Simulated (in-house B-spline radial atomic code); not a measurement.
Settings and results of a run for Po44+. Method: Dirac-Kohn-Sham LDA PW92, spherical fractional occupations, Fermi nucleus of rms radius 5.5628 fm. Calculated with a radial B-spline atomic code at the basis-set limit.

Command:
```bash
python run_scf.py task.json out
```
Settings (nuclear radius in fm, mass in u):
```
Z                84
configuration    [Kr] 4d4
hamiltonian      dirac
method           lda,pw
spin_polarised   False
nucleus          fermi
rms_radius       5.5628
atomic_mass      208.98243
speed_of_light   137.035999084
```

Output (hartree, bohr):
```
 radial grid: 57 intervals, B-splines of order 8, outer radius 2.3266 bohr

 iter        energy (Eh)    residual
    1      -20809.230744    1.03e+01
    2      -20940.102089    1.98e+00
    3      -20945.584796    7.78e-01
    4      -20946.448250    3.04e-01
    5      -20946.597424    6.64e-02
    6      -20946.605141    4.46e-04
    7      -20946.605141    6.61e-06
    8      -20946.605141    2.07e-07

 total energy                    -20946.60514
 kinetic                           24792.3882
 electron-nucleus                 -49976.2281
 Hartree                            4546.6332
 exchange-correlation               -309.3984

 first-order corrections (not in the total)
   Gaunt                            29.5603
   retardation                      -3.0945
   frequency dependence             -0.6336
   self-energy                      23.1373
   Uehling                          -5.0660
   Wichmann-Kroll                    0.2409
   recoil                            0.0339

 orbital      occ     eigenvalue          <r>       <r^2>       <1/r>     <1/r^3>       r_max    small
 1s1/2      2.000     -3493.3434    0.0155525 0.000336173     105.047           -    0.009488  1.03e-01
 2s1/2      2.000      -693.1981    0.0646931  0.00502078     26.1039           -     0.05552  2.39e-02
 2p1/2      2.000      -669.8608    0.0529132  0.00351617     26.0746           -     0.04041  2.40e-02
 2p3/2      4.000      -579.6578    0.0620624  0.00469037     20.5252     25475.6     0.04836  2.10e-02
 3s1/2      2.000      -224.4536     0.166659   0.0318846     9.66912           -      0.1556  8.25e-03
 3p1/2      2.000      -214.0173     0.157111   0.0288193     9.58368           -      0.1446  8.19e-03
 3p3/2      4.000      -193.2595     0.173025   0.0347169     8.13487     6246.45      0.1603  7.34e-03
 3d3/2      4.000      -176.3483     0.149809   0.0262379     8.02057     1099.11       0.124  7.19e-03
 3d5/2      6.000      -171.9338     0.154597   0.0278095      7.7042     888.775      0.1282  6.97e-03
 4s1/2      2.000      -101.1889      0.33937    0.129768     4.54797           -      0.3333  3.50e-03
 4p1/2      2.000       -96.6028     0.335211    0.127564     4.47222           -      0.3281  3.43e-03
 4p3/2      4.000       -90.0267     0.359481    0.146369     3.97741     2037.19      0.3537  3.15e-03
 4d3/2      1.600       -82.7561     0.347206      0.1381     3.85706     352.312      0.3366  3.00e-03
 4d5/2      2.400       -81.3754     0.353949    0.143312     3.74973     281.747      0.3436  2.93e-03
```

Cost of the run: 1.1 s on 1 thread of Arm Neoverse V1 (shared host).

For the Dirac Hamiltonian the kinetic term is c α·p + (β - 1)c².
